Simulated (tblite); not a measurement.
Start geometry of `CCO[C@@H]([O])CO[SiH3]` [radical] from a force field or distance geometry (Å):
```
atom  x, y, z in Å
C1     2.1913    0.5288    0.2412
C2     1.9906   -0.7984    0.9105
O3     0.6945   -1.1985    1.1029
C4     0.0620   -1.3114   -0.1242
O5    -0.2563   -2.6891   -0.3102
C6    -1.2732   -0.5668   -0.2112
O7    -1.1022    0.7857   -0.0069
Si8   -2.5182    1.7126   -0.0806
H9     3.2518    0.8357    0.4391
H10    1.4887    1.3102    0.6771
H11    2.0103    0.4860   -0.8510
H12    2.5558   -1.5383    0.2679
H13    2.5631   -0.7966    1.8945
H14    0.7590   -1.0743   -0.9262
H15   -1.9536   -0.9865    0.5623
H16   -1.7238   -0.8014   -1.1976
H17   -2.3215    2.9395    0.7340
H18   -3.7215    0.9696    0.3438
H19   -2.7067    2.2026   -1.4532
```

What comes out of this run: GFN2-xTB geometry optimisation, gas phase (tblite 0.8.0)?

```
atom  x, y, z in Å
C1     2.7930    0.6206    0.7778
C2     1.7443   -0.4711    0.6474
O3     0.6139    0.0494   -0.0277
C4    -0.1713   -0.8737   -0.7259
O5     0.2966   -2.0140   -1.0081
C6    -1.5368   -1.0773    0.1801
O7    -2.0826    0.0915    0.5677
Si8   -2.5017    1.4350   -0.2587
H9     3.6439    0.2430    1.3377
H10    2.3763    1.4804    1.2957
H11    3.1264    0.9368   -0.2068
H12    2.1260   -1.3306    0.0825
H13    1.4323   -0.8224    1.6420
H14   -0.5970   -0.2773   -1.5716
H15   -1.2018   -1.6463    1.0508
H16   -2.1954   -1.6788   -0.4522
H17   -1.3148    2.0872   -0.8059
H18   -3.1351    2.1500    0.8367
H19   -3.4259    1.1068   -1.3491
```

The energy falls by 1.449 eV over 225 L-BFGS steps, the largest force on an atom goes from 4.74 to 0.009 eV/Å, and the atoms move by 1.201 Å rms after alignment. The bond that changes most is C4–O5 (ends: carbon bonded to C, 2 O and H; oxygen bonded to C), which shortens by 0.162 Å. Bonds longer at the end by more than 0.005 Å: 5 of 18; shorter: 12. Among the angles that change most is C6–O7–Si8, from 115.3° to 132.3°. Among the dihedrals that turn most is C2–O3–C4–H14, from 1° to -150°. Rotational constants go from 2517, 953.6, 745.6 to 2509, 969.6, 782.2 MHz. The orientation of the end geometry is arbitrary; only internal coordinates are fixed.

Time: 1.5 s wall. Hardware: an Arm Neoverse V2 with one thread, shared host with 96 logical CPUs at a one-minute load of 84.

Its lowest GFN2-xTB frequency is 16i cm⁻¹, too small to tell a flat minimum from a shallow saddle.

One conformer stands for the species.

All values are computed, not measured.
